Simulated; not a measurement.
Cost and result for the atomization energy of `C=C1C=C([SiH3])O1` (12 atoms, 12 bonds).

Cartesian coordinates in Å:
```
C -1.791 1.678 1.102
C -0.906 0.823 0.627
C -0.069 -0.308 1.013
C 0.364 -0.325 -0.263
Si 1.529 -1.269 -1.366
O -0.424 0.767 -0.699
H -2.226 2.434 0.462
H -2.089 1.627 2.140
H 0.117 -0.871 1.911
H 0.776 -1.887 -2.486
H 2.559 -0.353 -1.915
H 2.160 -2.316 -0.527
```

The species carries charge 0 and has multiplicity 1. Geometry: relaxed with PBE0-D4/def2-TZVP. Program: an electronic-structure code. All runs use 4 threads of an Arm Neoverse V1 on a shared host. Times are those of one run each, without the atoms' runs, and a repeat can differ threefold. Electronic energies, without spin–orbit coupling; frozen cores. CCSD(T)/CBS adds CCSD(T) − MP2 in def2-TZVPP to the MP2 limit, and its time is that of the two runs behind it. T1 = 0.014; the RHF reference is unstable towards UHF. B3LYP takes the VWN-RPA correlation (the form of Gaussian; ORCA's B3LYP/G).

CCSD(T)/CBS is a level of theory with its own doubt, some kJ/mol a heavy atom from the limit and from the frozen cores, so smaller differences don't rank the functionals.

```json
{"level": "PBE-D4/def2-TZVPP (with forces)", "functions": "281", "wall time": "3.4 s", "atomization (kJ/mol)": "5026.4", "difference from CCSD(T)/CBS": "168.6", "per bond": "14.0"}
{"level": "PBE0-D4/def2-TZVPP", "functions": "281", "wall time": "3.9 s", "atomization (kJ/mol)": "4908.9", "difference from CCSD(T)/CBS": "51.1", "per bond": "4.3"}
{"level": "r2SCAN-D4/def2-TZVPP (with forces)", "functions": "281", "wall time": "7 s", "atomization (kJ/mol)": "4894.9", "difference from CCSD(T)/CBS": "37.1", "per bond": "3.1"}
{"level": "B3LYP-D4/def2-TZVPP (with forces)", "functions": "281", "wall time": "7 s", "atomization (kJ/mol)": "4866.9", "difference from CCSD(T)/CBS": "9.1", "per bond": "0.8"}
{"level": "B2PLYP/def2-TZVPP", "functions": "281", "wall time": "8.5 s", "atomization (kJ/mol)": "4818.2", "difference from CCSD(T)/CBS": "-39.6", "per bond": "-3.3"}
{"level": "ωB97X-V/def2-TZVPP", "functions": "281", "wall time": "10 s", "atomization (kJ/mol)": "4876.9", "difference from CCSD(T)/CBS": "19.1", "per bond": "1.6"}
{"level": "ωB97M-V/def2-TZVPP (with forces)", "functions": "281", "wall time": "15 s", "atomization (kJ/mol)": "4879.2", "difference from CCSD(T)/CBS": "21.4", "per bond": "1.8"}
{"level": "MP2/def2-QZVPP", "functions": "535", "wall time": "41 s", "atomization (kJ/mol)": "4914.3", "difference from CCSD(T)/CBS": "56.5", "per bond": "4.7"}
{"level": "CCSD(T)/def2-TZVPP", "functions": "281", "wall time": "5.6 min", "atomization (kJ/mol)": "4729.6", "difference from CCSD(T)/CBS": "-128.2", "per bond": "-10.7"}
{"level": "CCSD(T)/CBS(def2)", "functions": "–", "wall time": "6.3 min", "atomization (kJ/mol)": "4857.8", "difference from CCSD(T)/CBS": "0.0", "per bond": "0.0"}
```

The D4 term adds +41.1 kJ/mol with B3LYP and +21.6 kJ/mol with PBE0; it sums over pairs of atoms, weighted by their polarisabilities, and B3LYP, whose exchange is more repulsive, gets the larger term. From PBE to PBE0 (25 % exact exchange), in def2-TZVPP and without D4, the atomization energy moves by −113.5 kJ/mol: exact exchange takes away binding that semilocal exchange gives to molecules. In def2-TZVPP, CCSD(T) changes the Hartree–Fock value by +1255.4 kJ/mol (the triples alone add +94.5 kJ/mol) and MP2 changes it by +1364.3 kJ/mol; breaking electron pairs costs correlation energy, which Hartree–Fock lacks.
